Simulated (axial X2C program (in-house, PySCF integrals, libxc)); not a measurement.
**A run on FrF⁺ without results**

A two-component calculation with an axial X2C code built on PySCF integrals.

Input and command:
```json
{"zs": [87, 9], "q": 1, "bas": ["dyall-acv3z", "dyall-av3z"], "r0": 2.87, "eom": "ea", "thr": -2.0, "nmax": 92, "grid": [1, 0.96, 1.045, 0.92, 1.09, 1.15]}
```
```bash
python soeom.py task.json out
```

Keys: zs atomic numbers; q charge; bas basis sets; r0 starting distance in Å; eom kind of EOM run; thr threshold in hartree for freezing inner shells (an s shell follows its p shell); nmax most natural virtual spinors; grid distances as factors.

Outcome:

The PBE0 distance search ended without bracketing a minimum (an unconverged step or the end of its range); this says nothing on whether the molecule is bound.
